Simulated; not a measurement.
Reactions of `CBOC(=O)O`.

Gas-phase electronic energies from the program, PBE0-D4/def2-TZVP geometries. CCSD(T)/CBS adds triple-zeta CCSD(T) − MP2 to the extrapolated MP2 energy (def2 sets, frozen cores). This one scheme is used for every species. For Ge, Se outer-core shells are correlated without core-valence functions, which leaves a few kJ/mol of doubt a bond. Scalar relativity is left out up to krypton. Each species was taken in one conformer, which may not be the lowest. Close contacts that the SMILES don't draw, and that count in the energies: Se···B 2.35 Å in `CBC[SeH]`.

```tsv
reaction	CCSD(T)/CBS(def2) (kJ/mol)
`CBOC(=O)O` + `c1ccoc1` → `O=C(O)c1ccco1` + `CBO`	-26
`CBOC(=O)O` + `CC(=O)O` → `CBOC(C)=O` + `O=C(O)O`	?
`CBOC(=O)O` + `CC=N` → `C/C=N/C(=O)O` + `CBO`	?
`CBOC(=O)O` + `C=N` → `C=NBC` + `O=C(O)O`	8
`CBOC(=O)O` + `NC[SiH3]` → `CBNC[SiH3]` + `O=C(O)O`	-33
`CBOC(=O)O` + `C[SeH]` → `CBC[SeH]` + `O=C(O)O`	84
`CBOC(=O)O` + `OBC[SiH3]` → `CBCBO` + `O=C(O)O[SiH3]`	27
`CBOC(=O)O` + `[SH][GeH3]` → `CB[S][GeH3]` + `O=C(O)O`	20
```

(1) Fill in the missing values. (An estimate is asked.)

Largest T1 diagnostic: 0.016, for `C/C=N/C(=O)O`.

Answers

(1) The program gave: `CBOC(=O)O` + `CC(=O)O` → `CBOC(C)=O` + `O=C(O)O`: +3.4 kJ/mol; `CBOC(=O)O` + `CC=N` → `C/C=N/C(=O)O` + `CBO`: -20.8 kJ/mol.

Wall times of runs on species here: PBE0-D4/def2-TZVP vibrational analysis (16 runs), 11 s to 4.6 min each. They ran on 2 to 4 threads of various AMD EPYC, Arm Neoverse and Intel Xeon processors (where recorded), plus one NVIDIA H100 GPU for one of the runs. Some shared hosts and GPUs; development build.
